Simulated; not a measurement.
A set of 12 reactions (substitution), with CCSD(T)/CBS values in kJ/mol:

```json
{"reaction": "`C[O][In]([CH3])[OH]` + `O[Si]1(Cl)CO1` → `CO[Si]1(Cl)CO1` + `[CH3][In]([OH])[OH]`", "ΔE": "-7.7"}
{"reaction": "`CC(C)CC(C)O` + `CNBN` → `CN(C)BN` + `CCCC(C)O`", "ΔE": "30.7"}
{"reaction": "`[CH3][GeH2][C](=N)F` + HCl → `[CH3][GeH2][C](=N)Cl` + H–F", "ΔE": "-5.7"}
{"reaction": "`N=C[CH2][GeH3]` + H₂Te → `[GeH3][CH2][TeH]` + `C=N`", "ΔE": "13.9"}
{"reaction": "`CS[SiH2]CF` + `C[NH][Zr]([F])([F])[F]` → `C[N](C)[Zr]([F])([F])[F]` + `FC[SiH2]S`", "ΔE": "10.5"}
{"reaction": "`C[CH](F)[GeH3]` + HBr → `F[CH]([GeH3])Br` + CH₄", "ΔE": "15.8"}
{"reaction": "`[CH3][GeH2][C](=N)F` + `[AlH2][SH]` → `C[S][AlH2]` + `N=[C](F)[GeH3]`", "ΔE": "56.3"}
{"reaction": "`CNC[SiH3]` + H₂Te → `CNC[TeH]` + SiH₄", "ΔE": "17.6"}
{"reaction": "`CC1=C(Cl)[SiH2]1` + H–F → `CC1=C(F)[SiH2]1` + HCl", "ΔE": "40.3"}
{"reaction": "`FC(Br)CI` + `O[SiH3]` → `[SiH3]OCI` + `FCBr`", "ΔE": "62.4"}
{"reaction": "`FC(F)([SiH3])[SiH3]` + HCl → `FC(F)([SiH3])Cl` + SiH₄", "ΔE": "17.9"}
{"reaction": "`C=[C](C)[InH2]` + HCl → `C=C(C)Cl` + `[InH3]`", "ΔE": "35.9"}
```

Computed with an electronic-structure code on PBE0-D4/def2-TZVP structures; ΔE is electronic, products minus reactants. CCSD(T)/CBS adds triple-zeta CCSD(T) − MP2 to the extrapolated MP2 energy (def2 sets, frozen cores). This one scheme is used for every species. Functionals use def2-TZVPP. B3LYP here is the variant with VWN-RPA as its local correlation; programs differ in this. def2 core potentials past Kr. For Br, Ge, I, In, Te, Zr outer-core shells are correlated without core-valence functions, which leaves a few kJ/mol of doubt a bond. Scalar relativity is left out up to krypton. Each species was taken in one conformer, which may not be the lowest.

(1) Give the mean, mean absolute and largest difference (level minus CCSD(T)/CBS, kJ/mol) for: r2SCAN-D4, PBE0-D4, B3LYP-D4, ωB97X-V, B2PLYP, r2SCAN, HF/def2-TZVPP, CCSD/def2-TZVPP, CCSD(T)/def2-TZVPP, HF/def2-QZVPP, SCS-MP2/def2-QZVPP, HF/CBS(def2), MP2/CBS(def2), CCSD/CBS(def2). (Best estimate.)

The largest T1 diagnostic in the set is 0.016, for `C[NH][Zr]([F])([F])[F]` (customary mark 0.02).

CCSD(T)/CBS is a level of theory with its own doubt, and the functionals carry their triple-zeta basis error, so these figures describe this set and don't rank the functionals.

Answers

(1) The calculation gave: 
```csv
level,mean,mean absolute,largest
r2SCAN-D4,-1.9,7.8,-15.9
PBE0-D4,-1.4,6.1,-14.2
B3LYP-D4,-2.9,6.7,-18.0
ωB97X-V,-0.9,6.9,17.0
B2PLYP,-1.8,5.5,-11.5
r2SCAN,-2.1,8.2,-16.4
HF/def2-TZVPP,-0.9,10.5,27.8
CCSD/def2-TZVPP,1.0,4.3,10.8
CCSD(T)/def2-TZVPP,0.2,3.2,6.9
HF/def2-QZVPP,-1.1,10.5,27.8
SCS-MP2/def2-QZVPP,-0.9,1.5,-3.5
HF/CBS(def2),-1.1,10.5,27.8
MP2/CBS(def2),0.3,4.7,13.6
CCSD/CBS(def2),0.8,1.5,3.9
```

Wall-clock times of runs on species here (2 to 21 atoms): PBE0-D4/def2-TZVPP single point (41 runs), 0.15 to 12 s each on 2 to 4 threads, plus one NVIDIA H100 GPU for 3 of the runs; r2SCAN-D4/def2-TZVPP single point (41 runs), 0.5 to 11 s each on 2 to 4 threads, plus one NVIDIA H100 GPU for 3 of the runs; CCSD(T)/def2-QZVPP single point (9 runs), 0.75 to 59 s each on 2 threads; MP2/def2-QZVPP single point (32 runs), 4.3 to 35 s each on 2 to 4 threads, plus one NVIDIA H100 GPU for 3 of the runs; PBE0-D4/def2-TZVP relaxation (41 runs), 0.65 s to 3 min each on 2 to 4 threads, plus one NVIDIA H100 GPU for 3 of the runs; PBE0-D4/def2-TZVP vibrational analysis (32 runs), 1.2 s to 4.9 min each on 2 to 4 threads, plus one NVIDIA H100 GPU for one of the runs. They ran on various AMD EPYC, Arm Neoverse and Intel Xeon processors (where recorded). Some hosts and some GPUs were shared with other jobs. The program was a development build.
